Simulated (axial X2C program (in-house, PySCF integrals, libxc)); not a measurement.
**Which molecule has these constants?**

All values come from calculations with an in-house all-electron X2C program for linear molecules (integrals from PySCF), spin-free (one-electron X2C) or two-component (2c: spin–orbit coupling with atomic mean-field Coulomb and Gaunt terms, which also bring small scalar terms), in Dyall basis sets with cores contracted in-house; open shells are unrestricted.

A two-component CCSD(T) calculation in a Dyall 3-zeta basis gave Re = 2.666 Å, ωe = 282.3 cm⁻¹, De = 2.75 eV, Ω = 0.

Question: Which molecule is it?
A. AlAt
B. AlI
C. AlBr
D. AlCl

Answer: A. The others have AlBr 2.317 Å and 378.4 cm⁻¹ (Ω = 0); AlCl 2.159 Å and 473.0 cm⁻¹ (Ω = 0); AlI 2.560 Å and 316.1 cm⁻¹ (Ω = 0).

Frozen shells (counts by l): AlAt At 5s4p3d1f, Al 2s1p, 10 electrons correlated; AlBr Br 3s2p1d, Al 2s1p, 10 electrons correlated; AlCl Cl 2s1p, Al 2s1p, 10 electrons correlated; AlI I 4s3p2d, Al 2s1p, 10 electrons correlated. Coupled cluster in natural virtuals with an MP2 remainder. Where the outer core of a metal is frozen, bonds come out longer and ionisation energies lower.

Each entry is the lowest single determinant of a limited PBE0 search at one distance. De goes to single-determinant-based atoms at the same level (for ions the charge split of lowest energy) and is withheld (n/a) where an atom does not fit its ground term or J level. Main or longest-lived isotopes.

Run times: 4 timed runs behind this (inputs of 2 atoms) took 20 to 73 s of wall time each, on 1 to 2 threads of various Arm Neoverse and Intel Xeon processors. The hosts were shared, so the times are rough.
